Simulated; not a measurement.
GaCl2(iPr) (C3H7Cl2Ga), 13 atoms. Hardware: 4 threads of Arm Neoverse V1 on a shared host.

Correlated methods freeze 22 core orbitals; core or outer-core shells of Ga are correlated, in sets that lack core-valence functions.

(1) How many basis functions does each of these runs have, and roughly what does it cost? MP2/def2-TZVP, charge 0 singlet, energy, from earlier orbitals; B3LYP-D4/def2-SVP, charge 0 singlet, relaxation, 5 steps; HF/def2-TZVP, charge 0 singlet, energy, from earlier orbitals; PBE0-D4/def2-SVP, charge 0 singlet, energy, from earlier orbitals; PBE-QIDH/def2-TZVP, charge 0 singlet, energy, from earlier orbitals; ωB97M-V/def2-TZVP, charge 0 singlet, energy, from earlier orbitals; CCSD(T)/def2-SVP, charge 0 singlet, energy, from earlier orbitals; PBE-D4/def2-SVP, charge 0 singlet, energy, from earlier orbitals; r2SCAN-D4/def2-TZVP, charge 0 singlet, energy, from earlier orbitals; PBE0-D4/def2-TZVP, charge 0 singlet, energy, from earlier orbitals; HF/STO-3G, charge 0 singlet, energy; PBE-D4/def2-TZVP, charge 0 singlet, energy and forces, from earlier orbitals.

Results:

(1) Other jobs shared the machine, so times can vary by a factor of up to 3. A dash marks memory too small to be measured apart from the calling script's.

```json
{"run": "HF/STO-3G, charge 0 singlet, energy", "functions": "58", "fitting or Cholesky vectors": "685", "wall time": "0.3 s", "peak host memory (GiB)": "–"}
{"run": "PBE-D4/def2-SVP, charge 0 singlet, energy, from earlier orbitals", "functions": "145", "fitting or Cholesky vectors": "1625", "wall time": "1.8 s", "peak host memory (GiB)": "–"}
{"run": "PBE0-D4/def2-SVP, charge 0 singlet, energy, from earlier orbitals", "functions": "145", "fitting or Cholesky vectors": "1440", "wall time": "2.7 s", "peak host memory (GiB)": "–"}
{"run": "PBE-D4/def2-TZVP, charge 0 singlet, energy and forces, from earlier orbitals", "functions": "257", "fitting or Cholesky vectors": "1728", "wall time": "3.9 s", "peak host memory (GiB)": "–"}
{"run": "HF/def2-TZVP, charge 0 singlet, energy, from earlier orbitals", "functions": "257", "fitting or Cholesky vectors": "2133", "wall time": "4.1 s", "peak host memory (GiB)": "1"}
{"run": "MP2/def2-TZVP, charge 0 singlet, energy, from earlier orbitals", "functions": "257", "fitting or Cholesky vectors": "1691", "wall time": "5.5 s", "peak host memory (GiB)": "0.73"}
{"run": "r2SCAN-D4/def2-TZVP, charge 0 singlet, energy, from earlier orbitals", "functions": "257", "fitting or Cholesky vectors": "1728", "wall time": "7 s", "peak host memory (GiB)": "–"}
{"run": "PBE0-D4/def2-TZVP, charge 0 singlet, energy, from earlier orbitals", "functions": "257", "fitting or Cholesky vectors": "1797", "wall time": "7 s", "peak host memory (GiB)": "1"}
{"run": "PBE-QIDH/def2-TZVP, charge 0 singlet, energy, from earlier orbitals", "functions": "257", "fitting or Cholesky vectors": "1691", "wall time": "9.5 s", "peak host memory (GiB)": "0.77"}
{"run": "B3LYP-D4/def2-SVP, charge 0 singlet, relaxation, 5 steps", "functions": "145", "fitting or Cholesky vectors": "1552", "wall time": "13 s", "peak host memory (GiB)": "–"}
{"run": "ωB97M-V/def2-TZVP, charge 0 singlet, energy, from earlier orbitals", "functions": "257", "fitting or Cholesky vectors": "1777", "wall time": "16 s", "peak host memory (GiB)": "1.2"}
{"run": "CCSD(T)/def2-SVP, charge 0 singlet, energy, from earlier orbitals", "functions": "145", "fitting or Cholesky vectors": "1440", "wall time": "28 s", "peak host memory (GiB)": "1.1"}
```
